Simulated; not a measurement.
C2H6Cl3InSe⁺, that is In(SeMe2)Cl3 with one electron fewer. Charge 1, multiplicity 2. Geometry B3LYP-D4/def2-SVP, that of the neutral singlet; atoms count from 1.

```xyz
13

In   -0.742    1.970    0.372
Se   -0.952   -0.758   -0.059
C     0.383   -1.282    1.283
C     0.210   -0.732   -1.643
H     1.234   -0.592    1.224
H     0.684   -2.321    1.097
H    -0.109   -1.196    2.261
H     1.108   -0.145   -1.412
H     0.457   -1.763   -1.923
H    -0.367   -0.241   -2.437
Cl   -1.796    2.255    2.467
Cl   -1.756    2.759   -1.617
Cl    1.648    2.044    0.387
```

In the def2 sets In takes a core potential; there is no spin–orbit coupling.

Estimate the Mulliken populations from the PBE0/def2-TZVP orbitals of the program.


```
atom  charge (e)  spin (α − β)
 In1        0.81         -0.06
 Se2        0.39          0.59
  C3       -0.40         -0.02
  C4       -0.40         -0.02
  H5        0.21          0.02
  H6        0.21          0.02
  H7        0.21          0.00
  H8        0.21          0.01
  H9        0.22          0.02
 H10        0.21          0.00
Cl11       -0.19          0.19
Cl12       -0.20          0.18
Cl13       -0.27          0.08
```
Mulliken values depend strongly on the basis.

Where does the spin sit?

Summed by element: In -0.06, Se 0.59, C -0.04, H 0.06, Cl 0.45, of 1 unpaired in all. Largest on single atoms: Se2 0.59, Cl11 0.19, Cl12 0.18.

And the Mayer bond orders between heavy atoms (over 0.3)?

In1–Se2 0.38 (2.77 Å); In1–Cl11 0.96 (2.36 Å); In1–Cl12 0.95 (2.37 Å); In1–Cl13 0.95 (2.39 Å); Se2–C3 1.01 (1.96 Å); Se2–C4 1.01 (1.96 Å).
